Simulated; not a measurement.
Input (wB97X-V/def2-TZVPD):

Input:
```yaml
crystal:
  periodic: [false, false, false]
  atoms:
    - {symbol: Sr, position_ang: [0.21449557, -0.11091325, -0.16384596]}
    - {symbol: F, position_ang: [-0.68239543, 1.67362700, -0.92907557]}
    - {symbol: F, position_ang: [-0.22325252, -1.20532662, 1.62086962]}
basis:
  gaussian:
    orbitals: def2-TZVPD
hamiltonian:
  xc: {name: wB97X-V}
output: {forces: true}
```

Output:

```
Functional definition: wB97X-V
integrals: 0.05 GiB planned
707 factors; their error is unknown
integrals: 0.09 GiB planned
215 factors; integrals over basis functions are off by at most 3.1e-5 eV
mean field: 0.43 GiB planned
mean field evaluation 1: about -6266.9961 eV, gradient 6.5e1 eV
mean field evaluation 2: about -6260.4117 eV, gradient 1.0e2 eV
mean field evaluation 4: about -6273.8096 eV, gradient 9.6e-1 eV
mean field evaluation 8: about -6273.8268 eV, gradient 5.3e-2 eV
mean field evaluation 16: about -6273.8268 eV, gradient 1.4e-5 eV
mean field -6273.82681023 eV, -230.5588827235 hartree, gradient 1.3e-5 eV, S^2 0.000000; 0 other end points of the search recorded, 0 dependent functions left out
the calculation of the forces begins
reference -6273.82680812 eV, -230.5588826459 hartree; 14, 14 occupied and 99, 99 virtual orbitals, 707 factors
Total energy: -6273.82680812 eV, -230.5588826459 hartree
Atom 0 at     0.214496    -0.110913    -0.163846 Å, force    -0.008856     0.004579     0.006765 eV/Å
Atom 1 at    -0.682395     1.673627    -0.929076 Å, force    -0.002092     0.038590    -0.039591 eV/Å
Atom 2 at    -0.223253    -1.205327     1.620870 Å, force     0.010948    -0.043170     0.032826 eV/Å
Dipole moment:     0.967816    -0.500447    -0.739282 e Å
```
